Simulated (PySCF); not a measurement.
The multiplicity was assumed; other spin states weren't computed.

Delta-SCF ions had no search for a lower state. Excitations are Tamm–Dancoff values on a coarser integration grid. The basis has no diffuse functions, so Rydberg states are missing or too high.

Sc4O6 (charge 0, multiplicity 1)

These are ωB97X-D3(BJ)/def2-SVP // B3LYP-D3(BJ)/def2-SVP in PySCF 2.14.0 values and carry that method's errors.

HOMO: -8.86 eV
dipole moment: 0.00 D
LUMO: 0.53 eV
HOMO–LUMO gap: 9.39 eV
S1 excitation (TDA): 4.73 eV
S1 oscillator strength: 0.000
vertical ionisation energy (Delta-SCF): 8.61 eV
total energy: -3494.1928 Ha
cost: roughly 15 core-minutes

Bond lengths (Å): Sc1–Sc2 3.236, Sc1–Sc3 3.236, Sc1–Sc4 3.236, Sc1–O5 1.902, Sc1–O6 1.902, Sc1–O7 1.902, Sc2–Sc3 3.236, Sc2–Sc4 3.236, Sc2–O5 1.902, Sc2–O9 1.902, Sc2–O10 1.902, Sc3–Sc4 3.236, Sc3–O6 1.902, Sc3–O8 1.902, Sc3–O10 1.902, Sc4–O7 1.902, Sc4–O8 1.902, Sc4–O9 1.902. Bond angles (°): Sc2–Sc1–Sc3 60.0, Sc2–Sc1–Sc4 60.0, Sc2–Sc1–O5 31.7, Sc2–Sc1–O6 86.9, Sc2–Sc1–O7 87.0, Sc3–Sc1–Sc4 60.0, Sc3–Sc1–O5 86.9, Sc3–Sc1–O6 31.7, Sc3–Sc1–O7 87.0, Sc4–Sc1–O5 86.9, Sc4–Sc1–O6 86.9, Sc4–Sc1–O7 31.7, O5–Sc1–O6 105.7, O5–Sc1–O7 105.7, O6–Sc1–O7 105.7, Sc1–Sc2–Sc3 60.0, Sc1–Sc2–Sc4 60.0, Sc1–Sc2–O5 31.7, Sc1–Sc2–O9 86.9, Sc1–Sc2–O10 87.0, Sc3–Sc2–Sc4 60.0, Sc3–Sc2–O5 86.9, Sc3–Sc2–O9 86.9, Sc3–Sc2–O10 31.7, Sc4–Sc2–O5 86.9, Sc4–Sc2–O9 31.7, Sc4–Sc2–O10 87.0, O5–Sc2–O9 105.7, O5–Sc2–O10 105.7, O9–Sc2–O10 105.7, Sc1–Sc3–Sc2 60.0, Sc1–Sc3–Sc4 60.0, Sc1–Sc3–O6 31.7, Sc1–Sc3–O8 86.9, Sc1–Sc3–O10 87.0, Sc2–Sc3–Sc4 60.0, Sc2–Sc3–O6 86.9, Sc2–Sc3–O8 86.9, Sc2–Sc3–O10 31.7, Sc4–Sc3–O6 86.9, Sc4–Sc3–O8 31.7, Sc4–Sc3–O10 87.0, O6–Sc3–O8 105.7, O6–Sc3–O10 105.7, O8–Sc3–O10 105.7, Sc1–Sc4–Sc2 60.0, Sc1–Sc4–Sc3 60.0, Sc1–Sc4–O7 31.7, Sc1–Sc4–O8 86.9, Sc1–Sc4–O9 86.9, Sc2–Sc4–Sc3 60.0, Sc2–Sc4–O7 87.0, Sc2–Sc4–O8 86.9, Sc2–Sc4–O9 31.7, Sc3–Sc4–O7 87.0, Sc3–Sc4–O8 31.7, Sc3–Sc4–O9 86.9, O7–Sc4–O8 105.7, O7–Sc4–O9 105.7, O8–Sc4–O9 105.7, Sc1–O5–Sc2 116.5, Sc1–O6–Sc3 116.5, Sc1–O7–Sc4 116.5, Sc3–O8–Sc4 116.5, Sc2–O9–Sc4 116.5, Sc2–O10–Sc3 116.5.
Charge 0, spin multiplicity 1.
